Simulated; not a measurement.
Xe2+, 52 electrons, occupied as [Kr] 4d10 5s2 5p2 5d2 (not the ground configuration).

Method: Dirac Kohn-Sham, BLYP, spin-unpolarised, spherical densities, finite nucleus; open shells are shared between the two j in proportion to 2j + 1; Fermi nuclear charge, rms radius 4.7859 fm; computed with a radial shooting solver on a logarithmic mesh with Libxc functionals.

Energy parts (eV):
| part | energy |
|---|---|
| total | -202678.496 |
| kinetic | 215321.700 |
| electron-nucleus | -491437.419 |
| Hartree | 78524.605 |
| exchange-correlation | -5087.383 |

Orbitals (lengths in bohr, moments of r in powers of bohr; r(max) is where P^2 peaks):
| orbital | occ. | eigenvalue (eV) | <r> | <1/r> | r(max) |
|---|---|---|---|---|---|
| 1s1/2 | 2 | -34377.12 | 0.02666 | 58.11 | 0.01715 |
| 2s1/2 | 2 | -5371.367 | 0.1142 | 13.59 | 0.09710 |
| 2p1/2 | 2 | -5048.771 | 0.09619 | 13.57 | 0.07437 |
| 2p3/2 | 4 | -4723.969 | 0.1020 | 12.47 | 0.07926 |
| 3s1/2 | 2 | -1120.057 | 0.3061 | 4.858 | 0.2792 |
| 3p1/2 | 2 | -985.8844 | 0.2962 | 4.770 | 0.2656 |
| 3p3/2 | 4 | -924.2070 | 0.3079 | 4.498 | 0.2764 |
| 3d3/2 | 4 | -687.8796 | 0.2787 | 4.355 | 0.2241 |
| 3d5/2 | 6 | -674.8418 | 0.2824 | 4.286 | 0.2271 |
| 4s1/2 | 2 | -224.0023 | 0.7162 | 1.970 | 0.6611 |
| 4p1/2 | 2 | -176.4745 | 0.7451 | 1.861 | 0.6767 |
| 4p3/2 | 4 | -164.1220 | 0.7728 | 1.773 | 0.7009 |
| 4d3/2 | 4 | -87.1457 | 0.8661 | 1.533 | 0.7427 |
| 4d5/2 | 6 | -85.1402 | 0.8766 | 1.511 | 0.7510 |
| 5s1/2 | 2 | -43.1624 | 1.749 | 0.7537 | 1.577 |
| 5p1/2 | 0.666667 | -31.0871 | 1.977 | 0.6602 | 1.748 |
| 5p3/2 | 1.33333 | -29.3903 | 2.052 | 0.6326 | 1.815 |
| 5d3/2 | 0.8 | -13.8875 | 2.915 | 0.4387 | 2.467 |
| 5d5/2 | 1.2 | -13.7235 | 2.945 | 0.4338 | 2.496 |

The highest occupied level is 5d5/2 at -13.723 eV. The density falls to 0.001 e/bohr^3 at r = 4.44 bohr.

The run behind this needed 0.18 s on one thread (processor not recorded).
